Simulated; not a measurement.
Harmonic frequencies (cm⁻¹) at PBE0-D4/def2-TZVP from the program: 45, 82, 151, 189, 227, 290, 414, 554, 610, 740, 760, 799, 896, 909, 1065, 1139, 1178, 1202, 1277, 1326, 1330, 1406, 1419, 1482, 1491, 1496, 1512, 1925, 1960, 2981, 3026, 3043, 3046, 3084, 3116, 3127.

Each molecule was computed in one conformer, which needn't be the lowest.

(1) Which molecule is it?
A. `CCC[O][AlH2]`
B. `CC(C)[O][AlH2]`
C. `CC(C)=[O+][AlH3-]`
D. `CO[CH2][AlH][CH3]`

## Answers

(1) A.

Wall times of runs on species here: PBE0-D4/def2-TZVP vibrational analysis (4 runs), 3.1 to 4.1 min each. They ran on 4 threads of Arm Neoverse V1 or Arm Neoverse V2 (where recorded). Some shared hosts; development build.
